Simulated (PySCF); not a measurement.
# Ionisation energy of Cf⁶⁶⁺ by level of theory

Cf⁶⁶⁺ [Ar] 3d10 4s2 4p2 [4p1/2^2, M_J = 0] → Cf⁶⁷⁺ [Ar] 3d10 4s2 4p1 [4p1/2^1, M_J = 1/2], as a difference of total energies. Computed with PySCF 2.14 in an uncontracted even-tempered set (15 s from 13 bohr⁻², ratio 2.8; 14 p from 17 bohr⁻², ratio 2.8; 8 d from 29 bohr⁻², ratio 2.8; 4 f from 67 bohr⁻², ratio 3), with the two-component X2C-1e Hamiltonian. Correlated levels: [Ne] frozen; the 76 highest virtual spinors dropped. "Screened" scales the spin-orbit matrix elements by Boettger's factors to mimic the two-electron term; Breit and QED terms are absent.

| method | ionisation energy (eV) |
| --- | --- |
| GHF (spin-free) | 4773.8 |
| GMP2 (spin-free) | 4774.9 |
| GHF (screened spin-orbit) | 5086.5 |
| GMP2 (screened spin-orbit) | 5088.1 |

Breit and QED terms and the two-electron picture change are absent.

The spin-free rows relax to the high-spin LS determinant and lack the spin-orbit shift.

The labels give the starting determinants; with spin-orbit coupling the two ends relaxed to ⟨J²⟩ = 0.00, ⟨L²⟩ = 1.48, ⟨S²⟩ = 1.48 and ⟨J²⟩ = 0.75, ⟨L²⟩ = 2.19, ⟨S²⟩ = 0.94.

For comparison: 5100 ± 40 eV (theoretical estimate listed by NIST; NIST Atomic Spectra Database, ionization energies).
